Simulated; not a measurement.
Results of a calculation; reference values are marked as such.
Species: the californium ion Cf45+. Configuration: [Kr] 4d10 4f7. Code: a radial shooting solver on a logarithmic mesh with Libxc functionals. Model: scalar-relativistic Kohn-Sham, r2SCAN, spin-polarised, spherical densities, finite nucleus; open shells are filled with parallel spins first (spin-orbit coupling, left out, can overturn this in heavy ions); meta-GGA in the generalised Kohn-Sham scheme; Fermi nuclear charge, rms radius 5.84 fm (estimated from 0.836 A^(1/3) + 0.57 fm).

Unscreened Slater integrals over Kohn-Sham orbitals (cm^-1). They are taken over the spin-up orbitals.

integral    value
F0(4f,4f)  703060
F2(4f,4f)  375890
F4(4f,4f)  246230
F6(4f,4f)  180470
F0(4f,4d)  669380
F2(4f,4d)  333730
F4(4f,4d)  216770
G1(4f,4d)  341100
G3(4f,4d)  235950
G5(4f,4d)  173560
F0(4f,4p)  673040
F2(4f,4p)  340200
G2(4f,4p)  270460
G4(4f,4p)  198540
F0(4f,4s)  698930
G3(4f,4s)  251780
F0(4d,4d)  651350
F2(4d,4d)  331970
F4(4d,4d)  225780
F0(4d,4p)  653880
F2(4d,4p)  334950
G1(4d,4p)  418570
G3(4d,4p)  267350
F0(4d,4s)  675290
G2(4d,4s)  336080
F0(4p,4p)  658180
F2(4p,4p)  342390
F0(4p,4s)  679490
G1(4p,4s)  452230
F0(4s,4s)  704150

Derived for the open shells (J is the average intra-shell exchange parameter used in DFT+U). 4f: F4/F2 = 0.655, F6/F2 = 0.480, J = (286 F2 + 195 F4 + 250 F6)/6435 = 31180 cm^-1.

Run time: the run behind this took 0.18 s of wall time on one thread (processor not recorded).
